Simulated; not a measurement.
**What each rung costs, and what it gives**

Saddle point of CH₃BClFO, closed shell (CH₃BClFO ([CH3][O][B]([F])[Cl]) → CH₂BFO ([F][B]1[CH2][O]1) + HCl; bonds formed: B1–C4, Cl2–H5; bonds broken: B1–Cl2, C4–H5), PBE0-D4/def2-TZVP structure:

B1  (-0.240, -0.655, 0.421)
Cl2  (1.534, -1.367, -0.726)
O3  (0.022, 0.318, 1.311)
C4  (-0.235, 0.869, -0.028)
H5  (0.563, -0.287, -0.892)
F6  (-1.031, -1.704, 0.427)
H7  (0.594, 1.475, -0.392)
H8  (-1.207, 1.350, -0.121)
(Å)

Barriers are electronic and count from the start structure reached by relaxing down the imaginary mode.

Basis: as named in each row; cores frozen in the correlated methods. B3LYP uses VWN-RPA correlation. Extrapolation: Hartree–Fock as exp(−7.88 √X), correlation as X^−2.97.

Times are rough, for one single point on 4 threads of a shared host (Intel Xeon).

The estimate by CCSD(T) at an estimated basis limit (MP2 extrapolated from triple and quadruple zeta, plus CCSD(T) − MP2 in triple zeta) is 351.4 kJ/mol.

```tsv
method	basis	time (s)	barrier (kJ/mol)	method less estimate
HF	STO-3G	under 1	545.6	194.2
PBE-D4	STO-3G	under 1	377.3	26.0
SPW92	def2-SVP	under 1	286.4	-64.9
PBE-D4	def2-SVP	1	298.4	-52.9
B3LYP-D4	6-31G	1	393.2	41.8
PBE0-D4	def2-SVP	2	328.4	-23.0
SPW92	def2-TZVPP	2	288.7	-62.7
BLYP-D4	def2-TZVPP	2	324.6	-26.8
PBE-D4	def2-TZVPP	3	300.4	-50.9
B3LYP-D4	def2-TZVPP	3	345.8	-5.6
PBE0-D4	def2-TZVPP	3	328.0	-23.4
BHLYP-D4	def2-TZVPP	4	379.6	28.2
CAM-B3LYP-D4	def2-TZVPP	4	357.7	6.3
r2SCAN-D4	def2-TZVPP	4	322.5	-28.8
CCSD(T)	def2-SVP	4	361.8	10.4
wB97M-V	def2-SVP	5	341.5	-9.9
r2SCAN0-D4	def2-TZVPP	6	341.2	-10.2
RPA on PBE	def2-TZVPP	6	346.6	-4.7
B2PLYP	def2-TZVPP	7	351.4	0.0
PBE-QIDH	def2-TZVPP	8	347.5	-3.9
B97M-V	def2-TZVPP	8	337.7	-13.7
wB97X-V	def2-TZVPP	8	350.1	-1.3
wB97M-V	def2-TZVPP	8	343.8	-7.6
MP2	def2-QZVPP	24	344.1	-7.3
CCSD(T)	def2-TZVPP	83	352.3	1.0
```

All methods are single points on the PBE0-D4 structures.

The T1 diagnostic stays at or below 0.014.

Labels in which every atom is bracketed show which atoms are joined, not bond orders.
